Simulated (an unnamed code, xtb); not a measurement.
## Relative energy of two structures of CH4BIMg

Structure X is `C[BH][Mg][I]`, a singlet and structure Y is a singlet given by its coordinates. Both are isolated molecules in the gas phase, relaxed with PBE0-D3(BJ)/def2-SVP.

X (Å):

```xyz
8

C     0.8455    0.0137    0.1074
B    -0.5750   -0.2875    0.6747
I    -4.6981    2.0505   -0.4395
Mg   -2.5037    0.8137    0.1482
H     1.2618    0.6650    0.9103
H     1.5193   -0.8580    0.0695
H    -0.6269   -1.1457    1.5383
H     0.9171    0.5892   -0.8259
```

Y (Å):

```xyz
8

C     1.1845   -0.6114   -0.8508
B     0.5896   -1.3007    0.2952
I    -0.6242   -0.0273    1.6982
Mg   -0.9112    0.0831   -1.2351
H    -2.1491    0.7229   -2.1963
H     1.7235   -1.1784   -1.6194
H     0.4585   -2.4744    0.5246
H     1.4573    0.4569   -0.8161
```

Close contacts (Å): C1–B2 1.46, C1–Mg4 2.24, B2–I3 2.25, B2–Mg4 2.55, I3–Mg4 2.95, C1–H6 1.10, C1–H8 1.10, B2–H7 1.20, Mg4–H5 1.69, Mg4–H8 2.43.

Energies in hartree; the thermal terms are from PBE0-D3(BJ)/def2-SVP harmonic frequencies (ideal gas, rigid rotor, one conformer each, 298.15 K, 1 atm) and include the zero-point energy:

```
                              X           Y
E, CCSD(T)/def2-SVP  −561.500620  −561.488617
    E, MP2/def2-SVP  −561.447050  −561.437103
  E, MP2/def2-TZVPP  −562.182153  −562.181346
  zero-point energy     0.048508     0.044314
       H(298 K) − E     0.056242     0.051559
       G(298 K) − E     0.015569     0.013158
```

Q: Correct the CCSD(T) difference for the basis set by the MP2 change, then work out ΔE, ΔE₀, ΔH and ΔG for X → Y in kJ/mol (1 Eh = 2625.50 kJ/mol) and the equilibrium ratio [Y]/[X].

A: 1. Differences Y − X: CCSD(T) +0.012003, MP2 in the small set +0.009947, MP2 in the large set +0.000807 Eh.
2. ΔE = +0.012003 + (+0.000807 − (+0.009947)) = +0.002863 Eh = +7.52 kJ/mol.
3. ΔE₀ = ΔE + ΔZPE = +0.002863 + (−0.004194) Eh = −3.49 kJ/mol.
4. ΔH = ΔE + (−0.004683) Eh = −4.78 kJ/mol.
5. ΔG = ΔE + (−0.002411) Eh = +1.19 kJ/mol, so ΔS = (ΔH − ΔG)/T = −20.0 J/(mol K).
6. kT = 0.9442 mEh, so K = [Y]/[X] = exp(−ΔG/kT) = exp(−0.48) ≈ 0.62.

The two are too close for this level to say which is favoured. An error of 4 kJ/mol in ΔG would change K by a factor of 5. The basis-set step is large, which makes the value less sure. GFN2-xTB gave ΔE the other sign. Mirror images and further conformers aren't counted.

Other levels gave ΔE = −30.2 (GFN2-xTB); +92.4 (HF/STO-3G, GFN2-xTB geometries); +18.1 (r2SCAN-D4/def2-SVP, GFN2-xTB geometries); +26.8 (PBE0-D3(BJ)/def2-SVP); +78.2 (HF/def2-SVP); +26.1 (MP2/def2-SVP); +31.5 (CCSD(T)/def2-SVP) kJ/mol. The correlated steps freeze 7 core orbitals; the filled d shell of I is correlated; the last core shell of Mg is correlated, in a basis made for valence electrons. Atoms past krypton carry core potentials in the def2 sets, without spin–orbit terms. Programs: unnamed code, xtb 6.7.1.

Wall time of the runs with 8 atoms in the input: unnamed code (12 runs), 1.4 s to 6.7 min each. They ran on one thread of AMD EPYC (Zen 3). Each time covers all that its run computed. The hosts were shared, so the times are rough. The unnamed code was a development build.
